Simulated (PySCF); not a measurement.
trichloro(chlorosilyl)silane (Cl4H2Si2), SMILES Cl[SiH2][Si](Cl)(Cl)Cl. Atoms are numbered in the order given.

```xyz
8

Si     1.2132     1.3540     0.0000
Cl    -0.1834     2.8758     0.0000
Si     0.0066    -0.6177     0.0000
Cl    -1.1782    -0.7189     1.6647
Cl    -1.1782    -0.7189    -1.6647
Cl     1.2938    -2.2142     0.0000
H      2.0525     1.4443     1.2218
H      2.0525     1.4443    -1.2218
```

Geometry optimised at ωB97X-D3(BJ)/def2-SVP. One conformer was computed; it need not be the lowest.

Level of theory: HF/def2-TZVP (PySCF).

ESP charges are fitted to the potential on shells at 1.4 to 2.0 van der Waals radii. Atomic charges (e):

```
atom    IAO  Löwdin  ESP fit  Mulliken  meta-Löwdin
----  -----  ------  -------  --------  -----------
Si1    0.69   -0.07     0.19      0.37   (withheld)
Cl2   -0.35    0.19    -0.13     -0.30   (withheld)
Si3    0.96   -0.76     0.07      0.75         0.89
Cl4   -0.33    0.24    -0.05     -0.26        -0.30
Cl5   -0.33    0.24    -0.05     -0.26        -0.30
Cl6   -0.34    0.23    -0.05     -0.27        -0.31
H7    -0.15   -0.04     0.01     -0.02   (withheld)
H8    -0.15   -0.04     0.01     -0.02   (withheld)
```

Q: Fill in the missing entries. (An estimate is asked for; the answer gives what the named calculation found.)

A: 
- Si1, meta-Löwdin: 0.59
- Cl2, meta-Löwdin: -0.33
- H7, meta-Löwdin: -0.11
- H8, meta-Löwdin: -0.11

Computed Mayer and Wiberg (Löwdin basis) orders of the bonds:
```csv
bond,Mayer,Wiberg
Si1–Cl2,1.07,1.78
Si1–Si3,0.95,1.07
Si3–Cl4,1.12,1.83
Si3–Cl5,1.12,1.83
Si3–Cl6,1.11,1.82
Si1–H7,0.96,0.95
Si1–H8,0.96,0.95
```
